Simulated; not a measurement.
The numbers below are computed, except where a source is named.
All-electron atom: Mo III in [Ar] 3d10 4s1 4p6 4d5 (not the ground configuration). Level of theory: scalar-relativistic Kohn-Sham, r2SCAN, spin-polarised, spherical densities, finite nucleus; open shells are filled with parallel spins first (spin-orbit coupling, left out, can overturn this in heavy ions); meta-GGA in the generalised Kohn-Sham scheme; Fermi nuclear charge, rms radius 4.4091 fm (a radial shooting solver on a logarithmic mesh with Libxc functionals).

X-ray form factor f0, the Fourier transform of the density (f0(0) = 40):

| sin(theta)/lambda (1/angstrom) | f0 (electrons) |
|---|---|
| 0.05 | 39.435 |
| 0.1 | 37.873 |
| 0.15 | 35.646 |
| 0.2 | 33.130 |
| 0.25 | 30.628 |
| 0.3 | 28.324 |
| 0.4 | 24.549 |
| 0.5 | 21.762 |
| 0.6 | 19.598 |
| 0.8 | 16.053 |
| 1 | 12.966 |
| 1.25 | 9.884 |
| 1.5 | 7.823 |
| 2 | 5.806 |

Cost: the run behind this took 0.16 s on one thread (processor not recorded).
